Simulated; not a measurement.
Values are calculated unless marked as measured or tabulated.
All-electron atom: the nitrogen ion N3+ in [He] 3s2 (not the ground configuration). Code: a radial shooting solver on a logarithmic mesh with Libxc functionals. Model: scalar-relativistic Kohn-Sham, LDA (Slater exchange, VWN5 correlation), spin-polarised, spherical densities, finite nucleus; Fermi nuclear charge, rms radius 2.5582 fm.

Normalised radial functions P(r) = r R(r), r in bohr:

r,1s,3s
0.02465,0.7295,0.1072
0.02757,0.7994,0.1174
0.03083,0.8739,0.1282
0.03449,0.9528,0.1395
0.03858,1.0358,0.1514
0.0428,1.1159,0.1627
0.04788,1.2049,0.1752
0.05355,1.2957,0.1876
0.0599,1.3869,0.1999
0.067,1.4771,0.2115
0.07494,1.5641,0.2221
0.08382,1.6460,0.2312
0.09375,1.7199,0.2382
0.1049,1.7833,0.2425
0.1173,1.8329,0.2432
0.1312,1.8659,0.2395
0.1467,1.8793,0.2305
0.1641,1.8703,0.2153
0.1836,1.8370,0.1932
0.2053,1.7779,0.1632
0.2297,1.6928,0.1250
0.2569,1.5828,0.0783
0.2873,1.4504,0.0233
0.3214,1.2994,-0.0390
0.3595,1.1354,-0.1071
0.4021,0.9647,-0.1783
0.4497,0.7946,-0.2491
0.503,0.6323,-0.3150
0.5626,0.4841,-0.3705
0.6293,0.3550,-0.4093
0.7039,0.2482,-0.4251
0.7873,0.1644,-0.4120
0.8806,0.1025,-0.3652
0.985,0.0598,-0.2828
1.102,0.0323,-0.1663
1.232,0.0160,-0.0213
1.378,0.0073,0.1427
1.529,0.0032,0.3008
1.711,0.0012,0.4618
1.913,0.0004,0.5956
2.14,0.0001,0.6862
2.394,0.0000,0.7226
2.677,0.0000,0.7022
2.995,0.0000,0.6314
3.35,0.0000,0.5251
3.747,0.0000,0.4027
4.191,0.0000,0.2834
4.687,0.0000,0.1819
5.243,0.0000,0.1057
5.864,0.0000,0.0552
6.559,0.0000,0.0256
7.337,0.0000,0.0105
8.206,0.0000,0.0037

1s: eigenvalue -480.05 eV, 0 radial nodes, <r> = 0.229 bohr, 90 % of the charge inside 0.410 bohr. 3s: eigenvalue -29.468 eV, 2 radial nodes at r = 0.300, 1.25 bohr, <r> = 2.57 bohr, 90 % of the charge inside 3.72 bohr.

Time and hardware: the run behind this needed 0.03 s (wall time) on one thread (processor not recorded).
